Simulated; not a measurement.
Ge III, 30 electrons, occupied as [Ar] 3d10 4s1 4p1 (not the ground configuration). Method: scalar-relativistic Kohn-Sham, PBEsol, spin-polarised, spherical densities, point nucleus; open shells are filled with parallel spins first; computed with a radial shooting solver on a logarithmic mesh with Libxc functionals.

Normalised radial functions P(r) = r R(r), r in bohr:

```
   r/bohr * 3d down, o 4s down, + 4p up (the largest magnitude, 1.15, reaches the edge; | marks zero, & curves that meet)
 0.005994                             & o
 0.007868                             & o
  0.01033                             &  o
  0.01345                             &  o
  0.01765                             *+ o
  0.02317                             *+ o
  0.03017                             *+ o
   0.0396                             * &
  0.05156                             |& +
  0.06768                            o| * +
  0.08883                          o  |  *+
   0.1157                        o    |    &
   0.1518                       o     |   +    *
   0.1993                         o   |+            *
   0.2595                           + |o                 *
   0.3406                       +     |     o                 *
   0.4471                     +       |        o                 *
   0.5822                       +     |      o                   *
   0.7641                           + o                      *
    1.003                   o         |     +           *
    1.306            o                |          *+
    1.714          o                  |     *          +
     2.25             o               |  *             +
     2.93                    o        |*          +
    3.846                         o   *      +
    5.048                            o* +
    6.573                             &+
```

3d down: eigenvalue -50.488 eV, 0 radial nodes, <r> = 0.725 bohr, 90 % of the charge inside 1.22 bohr. 4s down (empty): eigenvalue -28.536 eV, 3 radial nodes at r = 0.0605, 0.249, 0.764 bohr, <r> = 1.91 bohr, 90 % of the charge inside 2.82 bohr. 4p up: eigenvalue -21.597 eV, 2 radial nodes at r = 0.225, 0.815 bohr, <r> = 2.27 bohr, 90 % of the charge inside 3.37 bohr.

The calculation behind this needed 0.12 s (wall time) on one thread (processor not recorded).
